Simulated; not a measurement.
Values are calculated unless marked as measured or tabulated.
All-electron atom: the phosphorus ion P3+ in [He] 2s2 2p(1/2: 2, 3/2: 3) 3s2 3p(1/2: 1, 3/2: 0) (not the ground configuration). Code: a radial shooting solver on a logarithmic mesh with Libxc functionals. Model: Dirac Kohn-Sham, relativistic LDA (MacDonald-Vosko exchange, VWN5 correlation), spin-unpolarised, spherical densities, finite nucleus; Fermi nuclear charge, rms radius 3.1889 fm.

X-ray form factor f0, the Fourier transform of the density (f0(0) = 12):

sin(theta)/lambda (1/angstrom)  f0 (electrons)
0.05                                    11.802
0.1                                     11.258
0.15                                    10.489
0.2                                      9.641
0.25                                     8.828
0.3                                      8.111
0.4                                      6.996
0.5                                      6.156
0.6                                      5.425
0.8                                      4.105
1                                        3.061
1.25                                     2.214
1.5                                      1.747
2                                        1.336

Cost: the run behind this took 0.08 s of wall time on one thread (processor not recorded).
